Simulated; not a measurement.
**Nudged elastic band run: C$_{2}$H$_{8}$NSbSi**

input.yaml

```yaml
crystal:
  periodic: [false, false, false]
  atoms:
    - { symbol: Si, position_ang: [-1.695326, 0.400184, 0.851858] }
    - { symbol: C, position_ang: [-0.054337, -0.58993, 0.797098] }
    - { symbol: "N", position_ang: [0.017157, -1.320019, -0.434883] }
    - { symbol: C, position_ang: [0.737201, -0.967786, -1.423274] }
    - { symbol: Sb, position_ang: [2.148028, 0.782095, -1.641903] }
    - { symbol: H, position_ang: [-1.748471, 1.170929, 2.143773] }
    - { symbol: H, position_ang: [-1.747309, 1.355047, -0.307116] }
    - { symbol: H, position_ang: [-2.866669, -0.537121, 0.780097] }
    - { symbol: H, position_ang: [-0.096816, -1.303226, 1.648692] }
    - { symbol: H, position_ang: [0.79791, 0.113204, 0.96849] }
    - { symbol: H, position_ang: [0.687432, -1.595029, -2.338941] }
    - { symbol: H, position_ang: [2.835155, 0.552659, -0.061637] }
    - { symbol: H, position_ang: [1.006345, 1.904093, -0.967355] }
basis:
  gaussian: { orbitals: def2-SVP }
hamiltonian:
  xc: pbe
  dispersion: d4
neb:
  order_check: false
  images: 9
  f_tol: 0.05
  max_iterations: 60
  final_atoms:
    - { symbol: Si, position_ang: [-1.91981949, 0.04095619, 0.93077407] }
    - { symbol: C, position_ang: [-0.14502029, 0.10199037, 0.22822317] }
    - { symbol: "N", position_ang: [0.05560805, -0.67891937, -1.02289543] }
    - { symbol: C, position_ang: [1.09617753, -0.88331881, -1.79331797] }
    - { symbol: Sb, position_ang: [3.00767497, 0.1310037, -1.13711856] }
    - { symbol: H, position_ang: [-1.96574772, 0.88148188, 2.17390376] }
    - { symbol: H, position_ang: [-2.8926885, 0.57654131, -0.08426771] }
    - { symbol: H, position_ang: [-2.29571583, -1.37810426, 1.25920138] }
    - { symbol: H, position_ang: [0.56975092, -0.266256, 0.99537734] }
    - { symbol: H, position_ang: [0.1405495, 1.15868849, 0.0359503] }
    - { symbol: H, position_ang: [-0.80875292, -1.15197611, -1.34550447] }
    - { symbol: H, position_ang: [2.88477737, -0.25940962, 0.5664082] }
    - { symbol: H, position_ang: [2.29350641, 1.69242222, -0.79183506] }
  initial_path:
    images:
      - { positions_ang: [[-1.695326, 0.400184, 0.851858], [-0.054337, -0.58993, 0.797098], [0.017157, -1.320019, -0.434883], [0.737201, -0.967786, -1.423274], [2.148028, 0.782095, -1.641903], [-1.748471, 1.170929, 2.143773], [-1.747309, 1.355047, -0.307116], [-2.866669, -0.537121, 0.780097], [-0.096816, -1.303226, 1.648692], [0.79791, 0.113204, 0.96849], [0.687432, -1.595029, -2.338941], [2.835155, 0.552659, -0.061637], [1.006345, 1.904093, -0.967355]] }
      - { positions_ang: [[-1.72905552, 0.32901356, 0.88467459], [-0.08060197, -0.44350946, 0.69933324], [-0.01930057, -1.18346991, -0.53122357], [0.78994159, -0.93051732, -1.46256443], [2.28969337, 0.63898058, -1.55062687], [-1.79319638, 1.11661438, 2.16220596], [-1.96337551, 1.2129116, -0.24132502], [-2.74090336, -0.68725967, 0.88285812], [0.02510299, -1.0938345, 1.54100329], [0.65303086, 0.33161969, 0.79855105], [0.52627867, -1.54630277, -2.27630058], [2.83179858, 0.35892322, 0.05773072], [1.23088724, 1.86193061, -0.94941751]] }
      - { positions_ang: [[-1.76278503, 0.25784311, 0.91749118], [-0.10686693, -0.29708892, 0.60156848], [-0.05575813, -1.04692082, -0.62756414], [0.84268218, -0.89324864, -1.50185486], [2.43135874, 0.49586616, -1.45935074], [-1.83792177, 1.06229977, 2.18063891], [-2.17944202, 1.0707762, -0.17553404], [-2.61513771, -0.83739834, 0.98561925], [0.14702199, -0.88444301, 1.43331458], [0.50815171, 0.55003537, 0.62861211], [0.36512534, -1.49757655, -2.21366015], [2.82844216, 0.16518744, 0.17709844], [1.45542947, 1.81976821, -0.93148001]] }
      - { positions_ang: [[-1.79651455, 0.18667267, 0.95030777], [-0.1331319, -0.15066838, 0.50380372], [-0.0922157, -0.91037173, -0.72390471], [0.89542277, -0.85597996, -1.5411453], [2.57302412, 0.35275174, -1.36807461], [-1.88264715, 1.00798515, 2.19907187], [-2.39550853, 0.9286408, -0.10974306], [-2.48937207, -0.98753701, 1.08838037], [0.26894098, -0.67505151, 1.32562587], [0.36327257, 0.76845106, 0.45867316], [0.20397201, -1.44885032, -2.15101973], [2.82508574, -0.02854834, 0.29646617], [1.67997171, 1.77760582, -0.91354252]] }
      - { positions_ang: [[-1.83024407, 0.11550222, 0.98312437], [-0.15939686, -0.00424784, 0.40603896], [-0.12867327, -0.77382263, -0.82024528], [0.94816336, -0.81871128, -1.58043573], [2.71468949, 0.20963731, -1.27679848], [-1.92737253, 0.95367053, 2.21750482], [-2.61157504, 0.7865054, -0.04395209], [-2.36360642, -1.13767568, 1.1911415], [0.39085997, -0.46566002, 1.21793717], [0.21839342, 0.98686675, 0.28873421], [0.04281868, -1.40012409, -2.08837931], [2.82172932, -0.22228412, 0.41583389], [1.90451394, 1.73544343, -0.89560503]] }
      - { positions_ang: [[-1.86397359, 0.04433178, 1.01594096], [-0.18566183, 0.14217271, 0.3082742], [-0.16513083, -0.63727354, -0.91658586], [1.00090395, -0.7814426, -1.61972616], [2.85635486, 0.06652289, -1.18552235], [-1.97209791, 0.89935591, 2.23593778], [-2.82764155, 0.64437001, 0.02183889], [-2.23784078, -1.28781435, 1.29390262], [0.51277896, -0.25626852, 1.11024846], [0.07351428, 1.20528244, 0.11879526], [-0.11833465, -1.35139786, -2.02573889], [2.81837291, -0.41601989, 0.53520161], [2.12905618, 1.69328104, -0.87766753]] }
      - { positions_ang: [[-1.87514277, 0.04365666, 0.99890758], [-0.17753352, 0.13413624, 0.29226399], [-0.12098306, -0.64560271, -0.93784777], [1.01995867, -0.80181784, -1.65444452], [2.88661888, 0.07941906, -1.17584159], [-1.97082787, 0.89578111, 2.22353097], [-2.84065094, 0.63080427, 0.00061757], [-2.24941579, -1.30587233, 1.28696238], [0.52417336, -0.25826602, 1.08727423], [0.08692132, 1.19596365, 0.10222627], [-0.25641831, -1.31151351, -1.889692], [2.8316538, -0.38469784, 0.54144293], [2.16194623, 1.69310927, -0.86050104]] }
      - { positions_ang: [[-1.88631195, 0.04298154, 0.9818742], [-0.16940521, 0.12609977, 0.27625379], [-0.07683528, -0.65393187, -0.95910968], [1.03901338, -0.82219309, -1.68916289], [2.9168829, 0.09231522, -1.16616083], [-1.96955783, 0.8922063, 2.21112417], [-2.85366033, 0.61723853, -0.02060375], [-2.2609908, -1.32393031, 1.28002213], [0.53556775, -0.26026351, 1.06430001], [0.10032837, 1.18664486, 0.08565728], [-0.39450196, -1.27162916, -1.75364512], [2.84493469, -0.35337578, 0.54768424], [2.19483627, 1.69293751, -0.84333454]] }
      - { positions_ang: [[-1.89748113, 0.04230642, 0.96484082], [-0.1612769, 0.11806331, 0.26024358], [-0.0326875, -0.66226104, -0.9803716], [1.0580681, -0.84256833, -1.72388125], [2.94714693, 0.10521138, -1.15648007], [-1.9682878, 0.8886315, 2.19871737], [-2.86666972, 0.60367279, -0.04182507], [-2.27256581, -1.3419883, 1.27308188], [0.54696214, -0.26226101, 1.04132578], [0.11373541, 1.17732607, 0.06908828], [-0.53258562, -1.23174481, -1.61759824], [2.85821558, -0.32205373, 0.55392556], [2.22772632, 1.69276575, -0.82616805]] }
      - { positions_ang: [[-1.90865031, 0.04163131, 0.94780744], [-0.1531486, 0.11002684, 0.24423337], [0.01146027, -0.6705902, -1.00163351], [1.07712281, -0.86294357, -1.75859961], [2.97741095, 0.11810754, -1.14679932], [-1.96701776, 0.88505669, 2.18631056], [-2.87967911, 0.59010705, -0.06304639], [-2.28414082, -1.36004628, 1.26614163], [0.55835653, -0.2642585, 1.01835156], [0.12714246, 1.16800728, 0.05251929], [-0.67066927, -1.19186046, -1.48155135], [2.87149647, -0.29073168, 0.56016688], [2.26061636, 1.69259398, -0.80900155]] }
      - { positions_ang: [[-1.91981949, 0.04095619, 0.93077407], [-0.14502029, 0.10199037, 0.22822317], [0.05560805, -0.67891937, -1.02289543], [1.09617753, -0.88331881, -1.79331797], [3.00767497, 0.1310037, -1.13711856], [-1.96574772, 0.88148188, 2.17390376], [-2.8926885, 0.57654131, -0.08426771], [-2.29571583, -1.37810426, 1.25920138], [0.56975092, -0.266256, 0.99537734], [0.1405495, 1.15868849, 0.0359503], [-0.80875292, -1.15197611, -1.34550447], [2.88477737, -0.25940962, 0.5664082], [2.29350641, 1.69242222, -0.79183506]] }
```

Run as:

```bash
$ dft run input.yaml --threads 2 --pin off --max-ram 3072MiB --backend cpu --events-out ev --progress --plain --runs-dir out
```

Output, in part (warnings, iteration lines):

```
NEB end point (image 0): max|allowed force component| = 1.183e-2 eV/Å (the criterion of neb.relax_end_points is 1.000e-2)
NEB end point (image 10): max|allowed force component| = 7.590e-3 eV/Å (the criterion of neb.relax_end_points is 1.000e-2)
NEB iter   1: max|band force component| = 6.018e0 eV/Å  barrier→ = 3.6702 eV  barrier← = 1.9344 eV  Δτ_max = 0.2000 Å  (333 SCF iters)
NEB iter   2: max|band force component| = 3.800e0 eV/Å  barrier→ = 3.3545 eV  barrier← = 1.6187 eV  Δτ_max = 0.2000 Å  (308 SCF iters)
NEB iter   3: max|band force component| = 3.115e0 eV/Å  barrier→ = 3.0084 eV  barrier← = 1.2726 eV  Δτ_max = 0.2000 Å  (296 SCF iters)
NEB iter   4: max|band force component| = 2.242e0 eV/Å  barrier→ = 2.8669 eV  barrier← = 1.1311 eV  Δτ_max = 0.1996 Å  (275 SCF iters)
NEB iter   5: max|band force component| = 1.223e0 eV/Å  barrier→ = 2.8512 eV  barrier← = 1.1154 eV  Δτ_max = 0.2000 Å  (286 SCF iters)
NEB iter   6: max|band force component| = 7.367e-1 eV/Å  barrier→ = 3.2335 eV  barrier← = 1.4977 eV  Δτ_max = 0.0934 Å  (290 SCF iters)
NEB iter   7: max|band force component| = 5.354e-1 eV/Å  barrier→ = 3.2204 eV  barrier← = 1.4846 eV  Δτ_max = 0.1968 Å  (293 SCF iters)
NEB iter   8: max|band force component| = 1.444e0 eV/Å  barrier→ = 3.1515 eV  barrier← = 1.4157 eV  Δτ_max = 0.1003 Å  (291 SCF iters)
NEB iter   9: max|band force component| = 5.106e-1 eV/Å  barrier→ = 3.1608 eV  barrier← = 1.4250 eV  Δτ_max = 0.0466 Å  (289 SCF iters)
NEB iter  10: max|band force component| = 8.059e-1 eV/Å  barrier→ = 3.1671 eV  barrier← = 1.4313 eV  CI = image 6  Δτ_max = 0.1989 Å  (282 SCF iters)
NEB iter  11: max|band force component| = 6.462e-1 eV/Å  barrier→ = 3.2271 eV  barrier← = 1.4913 eV  CI = image 6  Δτ_max = 0.1160 Å  (280 SCF iters)
NEB iter  12: max|band force component| = 1.987e-1 eV/Å  barrier→ = 3.1927 eV  barrier← = 1.4569 eV  CI = image 6  Δτ_max = 0.1969 Å  (287 SCF iters)
NEB iter  13: max|band force component| = 4.545e-1 eV/Å  barrier→ = 3.1849 eV  barrier← = 1.4491 eV  CI = image 6  Δτ_max = 0.0741 Å  (273 SCF iters)
NEB iter  14: max|band force component| = 1.773e-1 eV/Å  barrier→ = 3.1824 eV  barrier← = 1.4466 eV  CI = image 6  Δτ_max = 0.1000 Å  (286 SCF iters)
NEB iter  15: max|band force component| = 1.031e-1 eV/Å  barrier→ = 3.1783 eV  barrier← = 1.4425 eV  CI = image 6  Δτ_max = 0.0909 Å  (278 SCF iters)
NEB iter  16: max|band force component| = 8.848e-2 eV/Å  barrier→ = 3.1732 eV  barrier← = 1.4374 eV  CI = image 6  Δτ_max = 0.0457 Å  (282 SCF iters)
NEB iter  17: max|band force component| = 8.353e-2 eV/Å  barrier→ = 3.1702 eV  barrier← = 1.4344 eV  CI = image 6  Δτ_max = 0.0457 Å  (288 SCF iters)
NEB iter  18: max|band force component| = 7.316e-2 eV/Å  barrier→ = 3.1670 eV  barrier← = 1.4312 eV  CI = image 6  Δτ_max = 0.0456 Å  (288 SCF iters)
NEB iter  19: max|band force component| = 7.976e-2 eV/Å  barrier→ = 3.1639 eV  barrier← = 1.4281 eV  CI = image 6  Δτ_max = 0.0228 Å  (288 SCF iters)
NEB iter  20: max|band force component| = 5.763e-2 eV/Å  barrier→ = 3.1623 eV  barrier← = 1.4266 eV  CI = image 6  Δτ_max = 0.0228 Å  (291 SCF iters)
NEB iter  21: max|band force component| = 5.327e-2 eV/Å  barrier→ = 3.1608 eV  barrier← = 1.4250 eV  CI = image 6  Δτ_max = 0.0228 Å  (284 SCF iters)
NEB iter  22: max|band force component| = 5.330e-2 eV/Å  barrier→ = 3.1593 eV  barrier← = 1.4235 eV  CI = image 6  Δτ_max = 0.0114 Å  (291 SCF iters)
NEB iter  23: max|band force component| = 4.520e-2 eV/Å  barrier→ = 3.1585 eV  barrier← = 1.4227 eV  CI = image 6  Δτ_max = 0.0114 Å  (276 SCF iters)
NEB iter  24: max|band force component| = 1.003e-1 eV/Å  barrier→ = 3.1578 eV  barrier← = 1.4220 eV  CI = image 6  Δτ_max = 0.0228 Å  (33 SCF iters)
NEB iter  25: max|band force component| = 1.466e-1 eV/Å  barrier→ = 3.1564 eV  barrier← = 1.4206 eV  CI = image 6  Δτ_max = 0.0456 Å  (282 SCF iters)
NEB iter  26: max|band force component| = 1.169e-1 eV/Å  barrier→ = 3.1536 eV  barrier← = 1.4178 eV  CI = image 6  Δτ_max = 0.0918 Å  (278 SCF iters)
NEB iter  27: max|band force component| = 1.102e-1 eV/Å  barrier→ = 3.1483 eV  barrier← = 1.4125 eV  CI = image 6  Δτ_max = 0.0920 Å  (277 SCF iters)
NEB iter  28: max|band force component| = 1.189e-1 eV/Å  barrier→ = 3.1437 eV  barrier← = 1.4079 eV  CI = image 6  Δτ_max = 0.0456 Å  (283 SCF iters)
NEB iter  29: max|band force component| = 1.177e-1 eV/Å  barrier→ = 3.1416 eV  barrier← = 1.4058 eV  CI = image 6  Δτ_max = 0.0459 Å  (288 SCF iters)
NEB iter  30: max|band force component| = 8.792e-2 eV/Å  barrier→ = 3.1397 eV  barrier← = 1.4039 eV  CI = image 6  Δτ_max = 0.0456 Å  (287 SCF iters)
NEB iter  31: max|band force component| = 1.179e-1 eV/Å  barrier→ = 3.1377 eV  barrier← = 1.4019 eV  CI = image 6  Δτ_max = 0.0457 Å  (288 SCF iters)
NEB iter  32: max|band force component| = 1.925e-1 eV/Å  barrier→ = 3.1360 eV  barrier← = 1.4002 eV  CI = image 6  Δτ_max = 0.0228 Å  (287 SCF iters)
NEB iter  33: max|band force component| = 1.740e-1 eV/Å  barrier→ = 3.1353 eV  barrier← = 1.3995 eV  CI = image 6  Δτ_max = 0.0457 Å  (290 SCF iters)
NEB iter  34: max|band force component| = 1.861e-1 eV/Å  barrier→ = 3.1339 eV  barrier← = 1.3981 eV  CI = image 6  Δτ_max = 0.0917 Å  (286 SCF iters)
NEB iter  35: max|band force component| = 2.170e-1 eV/Å  barrier→ = 3.1326 eV  barrier← = 1.3968 eV  CI = image 6  Δτ_max = 0.1835 Å  (282 SCF iters)
NEB iter  36: max|band force component| = 3.976e-1 eV/Å  barrier→ = 3.1318 eV  barrier← = 1.3960 eV  CI = image 6  Δτ_max = 0.0919 Å  (284 SCF iters)
NEB iter  37: max|band force component| = 2.532e-1 eV/Å  barrier→ = 3.1328 eV  barrier← = 1.3970 eV  CI = image 6  Δτ_max = 0.0912 Å  (283 SCF iters)
NEB iter  38: max|band force component| = 2.312e-1 eV/Å  barrier→ = 3.1307 eV  barrier← = 1.3949 eV  CI = image 6  Δτ_max = 0.0921 Å  (286 SCF iters)
NEB iter  39: max|band force component| = 1.932e-1 eV/Å  barrier→ = 3.1305 eV  barrier← = 1.3947 eV  CI = image 6  Δτ_max = 0.0922 Å  (293 SCF iters)
NEB iter  40: max|band force component| = 1.696e-1 eV/Å  barrier→ = 3.1303 eV  barrier← = 1.3946 eV  CI = image 6  Δτ_max = 0.0922 Å  (281 SCF iters)
NEB iter  41: max|band force component| = 1.583e-1 eV/Å  barrier→ = 3.1301 eV  barrier← = 1.3943 eV  CI = image 6  Δτ_max = 0.0920 Å  (282 SCF iters)
NEB iter  42: max|band force component| = 1.484e-1 eV/Å  barrier→ = 3.1299 eV  barrier← = 1.3941 eV  CI = image 6  Δτ_max = 0.1810 Å  (281 SCF iters)
NEB iter  43: max|band force component| = 1.560e-1 eV/Å  barrier→ = 3.1295 eV  barrier← = 1.3937 eV  CI = image 6  Δτ_max = 0.1812 Å  (280 SCF iters)
NEB iter  44: max|band force component| = 1.780e-1 eV/Å  barrier→ = 3.1286 eV  barrier← = 1.3928 eV  CI = image 6  Δτ_max = 0.0911 Å  (281 SCF iters)
NEB iter  45: max|band force component| = 1.704e-1 eV/Å  barrier→ = 3.1269 eV  barrier← = 1.3911 eV  CI = image 6  Δτ_max = 0.0915 Å  (274 SCF iters)
NEB iter  46: max|band force component| = 2.696e-1 eV/Å  barrier→ = 3.1245 eV  barrier← = 1.3887 eV  CI = image 6  Δτ_max = 0.0460 Å  (286 SCF iters)
NEB iter  47: max|band force component| = 2.334e-1 eV/Å  barrier→ = 3.1228 eV  barrier← = 1.3870 eV  CI = image 6  Δτ_max = 0.0457 Å  (288 SCF iters)
NEB iter  48: max|band force component| = 2.545e-1 eV/Å  barrier→ = 3.1211 eV  barrier← = 1.3853 eV  CI = image 6  Δτ_max = 0.0459 Å  (281 SCF iters)
NEB iter  49: max|band force component| = 2.995e-1 eV/Å  barrier→ = 3.1189 eV  barrier← = 1.3831 eV  CI = image 6  Δτ_max = 0.0923 Å  (289 SCF iters)
NEB iter  50: max|band force component| = 5.602e-1 eV/Å  barrier→ = 3.1161 eV  barrier← = 1.3803 eV  CI = image 6  Δτ_max = 0.0914 Å  (286 SCF iters)
NEB iter  51: max|band force component| = 9.822e-1 eV/Å  barrier→ = 3.1120 eV  barrier← = 1.3762 eV  CI = image 6  Δτ_max = 0.0912 Å  (275 SCF iters)
NEB iter  52: max|band force component| = 1.379e0 eV/Å  barrier→ = 3.1061 eV  barrier← = 1.3703 eV  CI = image 6  Δτ_max = 0.1838 Å  (284 SCF iters)
NEB iter  53: max|band force component| = 1.803e0 eV/Å  barrier→ = 3.0951 eV  barrier← = 1.3593 eV  CI = image 6  Δτ_max = 0.2000 Å  (279 SCF iters)
NEB iter  54: max|band force component| = 2.284e0 eV/Å  barrier→ = 3.0808 eV  barrier← = 1.3450 eV  CI = image 6  Δτ_max = 0.2000 Å  (279 SCF iters)
NEB iter  55: max|band force component| = 3.043e0 eV/Å  barrier→ = 3.0703 eV  barrier← = 1.3345 eV  CI = image 6  Δτ_max = 0.1980 Å  (281 SCF iters)
NEB iter  56: max|band force component| = 2.675e0 eV/Å  barrier→ = 3.0605 eV  barrier← = 1.3247 eV  CI = image 6  Δτ_max = 0.1977 Å  (284 SCF iters)
NEB iter  57: max|band force component| = 2.365e0 eV/Å  barrier→ = 3.0499 eV  barrier← = 1.3141 eV  CI = image 6  Δτ_max = 0.1975 Å  (287 SCF iters)
NEB iter  58: max|band force component| = 4.491e0 eV/Å  barrier→ = 3.1413 eV  barrier← = 1.4055 eV  CI = image 7  Δτ_max = 0.2000 Å  (287 SCF iters)
NEB iter  59: max|band force component| = 2.904e0 eV/Å  barrier→ = 3.1660 eV  barrier← = 1.4302 eV  CI = image 6  Δτ_max = 0.1941 Å  (276 SCF iters)
NEB iter  60: max|band force component| = 2.628e0 eV/Å  barrier→ = 3.0562 eV  barrier← = 1.3204 eV  CI = image 6  Δτ_max = 0.1980 Å  (266 SCF iters)
Error: NEB band did not converge after 60 iterations: max|band force component| = 2.63e0 eV/Å (threshold 5.0e-2), which iteration 23 met ahead of a move of the climbing image (`neb.f_tol`); raise `neb.max_iterations` in a new run, which can start from the last band evaluated (`neb.initial_path`, …
```

The run ended unconverged. The band force fell under the threshold earlier too, but the program's further tests of the path sent the band on. The band didn't meet its force threshold, so its energies are provisional: the largest band force was still 2.63 eV/Å, and over the last iterations the top moved between 3.06 and 3.17 eV. Neighbouring images lie up to 4.1 Å apart, so the band is torn or far too coarse. Inner images lie below an end point, which means an intermediate or an end that isn't the lowest structure nearby. The orbitals stay closed-shell, which can raise the energy where a bond breaks towards radicals; this wasn't checked here.

Final band (atoms are numbered from 1 in the order of the input):

```json
{"image": "0", "path coordinate (Å)": "0.00", "energy (kJ/mol)": "0.0", "C4–H11 (Å)": "1.11", "N3–H11 (Å)": "2.04"}
{"image": "1", "path coordinate (Å)": "0.69", "energy (kJ/mol)": "1.0", "C4–H11 (Å)": "1.11", "N3–H11 (Å)": "2.03"}
{"image": "2", "path coordinate (Å)": "1.38", "energy (kJ/mol)": "2.1", "C4–H11 (Å)": "1.11", "N3–H11 (Å)": "2.03"}
{"image": "3", "path coordinate (Å)": "2.08", "energy (kJ/mol)": "1.1", "C4–H11 (Å)": "1.11", "N3–H11 (Å)": "2.04"}
{"image": "4", "path coordinate (Å)": "2.77", "energy (kJ/mol)": "-1.3", "C4–H11 (Å)": "1.11", "N3–H11 (Å)": "2.05"}
{"image": "5", "path coordinate (Å)": "3.47", "energy (kJ/mol)": "75.2", "C4–H11 (Å)": "1.10", "N3–H11 (Å)": "1.73"}
{"image": "6", "path coordinate (Å)": "4.16", "energy (kJ/mol)": "294.9", "C4–H11 (Å)": "1.35", "N3–H11 (Å)": "1.18"}
{"image": "7", "path coordinate (Å)": "7.24", "energy (kJ/mol)": "263.9", "C4–H11 (Å)": "2.19", "N3–H11 (Å)": "1.08"}
{"image": "8", "path coordinate (Å)": "11.22", "energy (kJ/mol)": "167.2", "C4–H11 (Å)": "1.95", "N3–H11 (Å)": "1.04"}
{"image": "9", "path coordinate (Å)": "15.29", "energy (kJ/mol)": "145.9", "C4–H11 (Å)": "1.99", "N3–H11 (Å)": "1.04"}
{"image": "10", "path coordinate (Å)": "19.35", "energy (kJ/mol)": "167.5", "C4–H11 (Å)": "1.98", "N3–H11 (Å)": "1.04"}
```

The run took 25 min on 2 threads of Arm Neoverse V1 (shared host), peak memory 0.18 GiB.
